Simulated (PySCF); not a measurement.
**Partial charges of `C[SiH2]N([SiH2]N)[SiH2]O[SiH3]`**

Compound: CH₁₄N₂OSi₄.
Numbering: `[CH3:1][SiH2:2][N:3]([SiH2:4][NH2:5])[SiH2:6][O:7][SiH3:8]` (hydrogens: H9, H10, H11 on C1; H12, H13 on Si2; H14, H15 on Si4; H16, H17 on N5; H18, H19 on Si6; H20, H21, H22 on Si8)

Geometry (GFN2-xTB, Å), atoms numbered from 1 in this order:
```xyz
22
CH14N2OSi4 angstrom
C     -3.2271   -0.8969   -0.8888
Si    -1.6004   -1.7462   -0.4188
N     -0.3210   -0.5855   -0.1936
Si    -0.4191    0.5963    1.0903
N     -0.2210    2.1461    0.3702
Si     1.0175   -0.6081   -1.2824
O      2.1308    0.4771   -0.8148
Si     3.4429    0.9055    0.0206
H     -3.5218   -0.1724   -0.1365
H     -3.1381   -0.3696   -1.8343
H     -4.0301   -1.6211   -0.9863
H     -1.7541   -2.5001    0.8336
H     -1.1717   -2.6466   -1.4945
H      0.5621    0.2166    2.1217
H     -1.7678    0.5864    1.6552
H      0.5058    2.2170   -0.3244
H     -0.1963    2.9517    0.9738
H      0.6549   -0.1322   -2.6171
H      1.6443   -1.9285   -1.2715
H      3.3448    0.4467    1.4058
H      4.6057    0.3164   -0.6434
H      3.4494    2.3667   -0.0688
```

Density: PBE0/pcSseg-1 (PySCF); schemes: Mulliken, IAO, Hirshfeld and ESP-fitted. Geometry: GFN2-xTB, one conformer, isolated molecule.

Question: Tabulate the Mulliken, IAO, Hirshfeld and ESP-fitted charges.

Answer: In e; atoms taken as equivalent share a row and are averaged (×n: the atom named and its like, n in all):

```tsv
atom	environment	Mulliken	IAO	Hirshfeld	ESP-fitted
C1	Si-methyl carbon	-0.625	-0.731	-0.213	-0.645
Si2	SiH2 silicon	+0.765	+0.896	+0.377	+0.726
N3	nitrogen bridging silicon atoms	-1.095	-1.059	-0.351	-0.627
Si4	SiH2 silicon	+0.871	+1.009	+0.390	+0.760
N5	silicon-bound nitrogen	-0.629	-0.848	-0.320	-0.986
Si6	oxygen-bound silicon	+0.972	+1.119	+0.422	+0.665
O7	siloxane oxygen	-0.754	-0.888	-0.289	-0.414
Si8	oxygen-bound silicon	+0.708	+0.880	+0.392	+0.527
H9/H10/H11	methyl hydrogen	+0.143	+0.159	+0.044	+0.159
H12/H13	Si–H hydrogen	-0.097	-0.141	-0.083	-0.165
H14/H15	Si–H hydrogen	-0.123	-0.166	-0.089	-0.151
H16/H17	N–H hydrogen	+0.199	+0.262	+0.109	+0.372
H18/H19	Si–H hydrogen	-0.127	-0.166	-0.087	-0.135
H20/H21/H22	Si–H hydrogen	-0.116	-0.144	-0.080	-0.108
```

Mean size of the charges over all atoms: IAO 0.446 e, Mulliken 0.377 e, ESP-fitted 0.354 e, Hirshfeld 0.175 e. Each set sums to the total charge, 0, to within 0.001 e. The Hirshfeld scheme weights the molecular density at each point by an atom's share of the summed free-atom densities. The Mulliken scheme gives each basis function's population to the atom it is centred on and halves the overlap population of two atoms between them.

Some averages cover members that differ in this geometry: H14/H15, ESP-fitted -0.181 to -0.121; H14/H15, IAO -0.181 to -0.150; H20/H21/H22, ESP-fitted -0.123 to -0.097 e.

Lowest charge. The schemes don't all agree: Mulliken N3 (-1.095); IAO N3 (-1.059); Hirshfeld N3 (-0.351); ESP-fitted N5 (-0.986).

Highest charge. The schemes don't all agree: Mulliken Si6 (+0.972); IAO Si6 (+1.119); Hirshfeld Si6 (+0.422); ESP-fitted Si4 (+0.760).

Question: How many electrons does the IAO scheme count on O7?

Answer: Z − q = 8 − (-0.888) = 8.888.

Question: Sum the charges by element, for elements with more than one atom.

Answer: 
| element | atoms | Mulliken | IAO | Hirshfeld | ESP-fitted |
| --- | --- | --- | --- | --- | --- |
| Si | 4 | +3.316 | +3.903 | +1.581 | +2.678 |
| N | 2 | -1.725 | -1.907 | -0.671 | -1.613 |
| H | 14 | -0.213 | -0.377 | -0.408 | -0.006 |

Question: How closely do the schemes follow one another over all atoms?

Answer: Correlation coefficient and root-mean-square difference: Mulliken with IAO 1.00, 0.093 e; IAO with Hirshfeld 0.99, 0.364 e; Mulliken with Hirshfeld 0.98, 0.292 e; IAO with ESP-fitted 0.96, 0.201 e; Hirshfeld with ESP-fitted 0.96, 0.240 e; Mulliken with ESP-fitted 0.94, 0.176 e.

Cost: the PBE0/pcSseg-1 NMR shielding run behind this (22 atoms in its input) took 37 s of wall time on one thread of Intel Xeon 6975P-C, with a peak memory of 0.99 GiB. The host was shared with other jobs, which can slow a run.
